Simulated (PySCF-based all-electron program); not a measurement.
The numbers below are computed, except where a source is named.
# C4HCoO4, singlet: all-electron forces

Method: all-electron DFT (in-house code on PySCF), basis-limit composite values; Koelling–Harmon scalar relativity, no spin–orbit coupling, spin-restricted. Forces are good to about 0.028 eV/Å. Atoms are numbered as listed.

Shape A:

```json
{"atom": "Co", "x (Å)": "0.0000", "y (Å)": "0.0000", "z (Å)": "0.0000"}
{"atom": "H", "x (Å)": "0.0000", "y (Å)": "0.0000", "z (Å)": "1.4870"}
{"atom": "C", "x (Å)": "0.0000", "y (Å)": "0.0000", "z (Å)": "-1.7850"}
{"atom": "C", "x (Å)": "1.7614", "y (Å)": "0.0000", "z (Å)": "0.2632"}
{"atom": "C", "x (Å)": "-0.8807", "y (Å)": "1.5254", "z (Å)": "0.2632"}
{"atom": "C", "x (Å)": "-0.8807", "y (Å)": "-1.5254", "z (Å)": "0.2632"}
{"atom": "O", "x (Å)": "0.0000", "y (Å)": "0.0000", "z (Å)": "-2.9350"}
{"atom": "O", "x (Å)": "2.8998", "y (Å)": "0.0000", "z (Å)": "0.4334"}
{"atom": "O", "x (Å)": "-1.4499", "y (Å)": "2.5113", "z (Å)": "0.4334"}
{"atom": "O", "x (Å)": "-1.4499", "y (Å)": "-2.5113", "z (Å)": "0.4334"}
```

PBE forces:

```json
{"atom": "Co1", "Fx": "0.000", "Fy": "0.000", "Fz (eV/Å)": "0.145"}
{"atom": "H2", "Fx": "0.000", "Fy": "0.000", "Fz (eV/Å)": "-0.022"}
{"atom": "C3", "Fx": "0.000", "Fy": "0.000", "Fz (eV/Å)": "-0.104"}
{"atom": "C4", "Fx": "0.086", "Fy": "0.000", "Fz (eV/Å)": "-0.105"}
{"atom": "C5", "Fx": "-0.043", "Fy": "0.074", "Fz (eV/Å)": "-0.105"}
{"atom": "C6", "Fx": "-0.043", "Fy": "-0.074", "Fz (eV/Å)": "-0.105"}
{"atom": "O7", "Fx": "0.000", "Fy": "0.000", "Fz (eV/Å)": "0.098"}
{"atom": "O8", "Fx": "-0.062", "Fy": "0.000", "Fz (eV/Å)": "0.066"}
{"atom": "O9", "Fx": "0.031", "Fy": "-0.054", "Fz (eV/Å)": "0.066"}
{"atom": "O10", "Fx": "0.031", "Fy": "0.054", "Fz (eV/Å)": "0.066"}
```

Shape B:

```json
{"atom": "Co", "x (Å)": "0.0000", "y (Å)": "0.0000", "z (Å)": "0.0000"}
{"atom": "H", "x (Å)": "0.0000", "y (Å)": "0.0000", "z (Å)": "1.3383"}
{"atom": "C", "x (Å)": "0.0000", "y (Å)": "0.0000", "z (Å)": "-1.7850"}
{"atom": "C", "x (Å)": "1.7614", "y (Å)": "0.0000", "z (Å)": "0.2632"}
{"atom": "C", "x (Å)": "-0.8807", "y (Å)": "1.5254", "z (Å)": "0.2632"}
{"atom": "C", "x (Å)": "-0.8807", "y (Å)": "-1.5254", "z (Å)": "0.2632"}
{"atom": "O", "x (Å)": "0.0000", "y (Å)": "0.0000", "z (Å)": "-2.9350"}
{"atom": "O", "x (Å)": "2.8998", "y (Å)": "0.0000", "z (Å)": "0.4334"}
{"atom": "O", "x (Å)": "-1.4499", "y (Å)": "2.5113", "z (Å)": "0.4334"}
{"atom": "O", "x (Å)": "-1.4499", "y (Å)": "-2.5113", "z (Å)": "0.4334"}
```

Against shape A, Co1–H2 goes from 1.487 to 1.338 Å.

PBE forces:

| atom | Fx | Fy | Fz (eV/Å) |
| --- | --- | --- | --- |
| Co1 | 0.000 | 0.000 | -2.600 |
| H2 | 0.000 | 0.000 | 3.110 |
| C3 | 0.000 | 0.000 | -0.465 |
| C4 | 0.057 | 0.000 | -0.133 |
| C5 | -0.029 | 0.050 | -0.133 |
| C6 | -0.029 | -0.050 | -0.133 |
| O7 | 0.000 | 0.000 | 0.118 |
| O8 | -0.082 | 0.000 | 0.079 |
| O9 | 0.041 | -0.071 | 0.079 |
| O10 | 0.041 | 0.071 | 0.079 |

Question: What forces does HSE06 give in shape B?

Answer: The forces move by 1.565 eV/Å (r.m.s. over the atoms) from PBE.

| atom | Fx | Fy | Fz (eV/Å) |
| --- | --- | --- | --- |
| Co1 | 0.000 | 0.000 | -2.302 |
| H2 | 0.000 | 0.000 | 2.802 |
| C3 | 0.000 | 0.000 | -2.187 |
| C4 | 1.649 | 0.000 | 0.066 |
| C5 | -0.824 | 1.428 | 0.066 |
| C6 | -0.824 | -1.428 | 0.066 |
| O7 | 0.000 | 0.000 | 2.009 |
| O8 | -1.896 | 0.000 | -0.173 |
| O9 | 0.948 | -1.642 | -0.173 |
| O10 | 0.948 | 1.642 | -0.173 |
